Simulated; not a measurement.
The numbers below are computed, except where a source is named.
Be III, configuration [He].

Level of theory: scalar-relativistic Kohn-Sham, PBE, spin-unpolarised, spherical densities, finite nucleus; Fermi nuclear charge, rms radius 2.519 fm (a radial shooting solver on a logarithmic mesh with Libxc functionals).

Energy parts (eV):
total: -370.682
kinetic: 369.633
electron-nucleus: -801.690
Hartree: 123.282
exchange-correlation: -61.907

Orbitals (lengths in bohr, moments of r in powers of bohr; <r^-3> diverges for s and p1/2; r(max) is where P^2 peaks):
| orbital | occ. | eigenvalue (eV) | <r^-3> | <r^4> | r(max) | <r> |
|---|---|---|---|---|---|---|
| 1s | 2 | -132.2826 | - | 0.1498 | 0.2652 | 0.4174 |

The highest occupied level is 1s at -132.28 eV. The electron density at the nucleus is 34.98 e/bohr^3 (large components only).

Cost: the run behind this took 0.01 s of wall time on one thread (processor not recorded).
